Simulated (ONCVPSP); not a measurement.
## Hardness and transferability of assorted potentials

Generated with ld1.x 7.5 (TM, RRKJ, ultrasoft, PAW), atompaw 4.2 or ONCVPSP 4.0.1. The cutoff is in Ry: for ld1.x and atompaw files where the sum of valence levels is converged to 10 mRy in a Bessel basis, for ONCV files where the hardest occupied wave has 1 mHa per electron of residual kinetic energy. The error is the largest all-electron minus pseudo excitation energy over each file’s own four to seven test configurations (ionisations up to +4, promotions, holes and added fractions of an electron), all of which were solved. The labels leave out finer settings (local radius, basis sizes, second energies), which also bear on the numbers. Spin-polarised tests are not counted. The rows are a selection from randomly drawn settings: files with unsolved tests, undetermined cutoffs or missed reference levels are left out.

A true bound ghost makes a file unfit for plane-wave use even where its test errors are small: the radial tests pick states by their node count and pass the ghost by.

| element | potential | cutoff (Ry) | largest error (meV) | bound ghosts |
| --- | --- | --- | --- | --- |
| Mn | ONCV, LDA (Perdew-Wang 92), scalar-relativistic, rc 2.40/2.55/1.00/2.40 (spdf), local smoothed, core correction yes, reference 3d5 4s2, qcut 2.1/3.3/8.2/5.4, projectors 2/3/2/1 | 473 | -389 | s |
| Ga | ONCV, PBEsol, scalar-relativistic, rc 1.90/1.85 (sp), local smoothed, core correction yes, reference 4s1, qcut 2.8/3.9, projectors 1/1 | 98 | +324 | s |
| Ga | ONCV, revPBE, scalar-relativistic, rc 2.05/2.65/1.40/2.00 (spdf), local smoothed, core correction yes, reference 3d10 4s2 4p0.5, qcut 2.9/3.2/11.4/5.3, projectors 2/2/1/3 | 106 | +22 | none |
| Se | ONCV, PBEsol, scalar-relativistic, rc 0.90/1.20/1.15 (spd), local smoothed, core correction yes, reference 3s2 3p6 3d10 4s2 4p4, qcut 11.9/13/15, projectors 2/2/2 | 172 | +356 | none |
| Ta | ONCV, PBE, non-relativistic, rc 1.70/1.60/2.40/0.75 (spdf), local smoothed, core correction yes, reference 4f14 5s2 5p6 5d3 6s2, qcut 6.3/7.5/6.7/21.3, projectors 2/2/2/2 | 415 | -2.2 | s, p |
| Fr | ONCV, PBE, fully relativistic, rc 2.80/2.95/2.90 (spd), local smoothed, core correction yes, reference 6s2 6p6 7s1, qcut 5.2/7.2/3.9, projectors 2/2/2 | 16 | -9.9 | none |

Task: Fill in the row for Sr: ONCV, PBE, scalar-relativistic, rc 1.80/2.30/2.15 (spd), local smoothed, core correction yes, reference 4s2 4p6 5s2, qcut 6.3/6/4.5, projectors 2/2/2.

Result: cutoff 30 Ry, largest error -1.1 meV, bound ghosts: none.

Run times: 7 timed runs behind this took 4.1 to 8.7 s of wall time each (median 6.9 s), on one thread (processor not recorded).
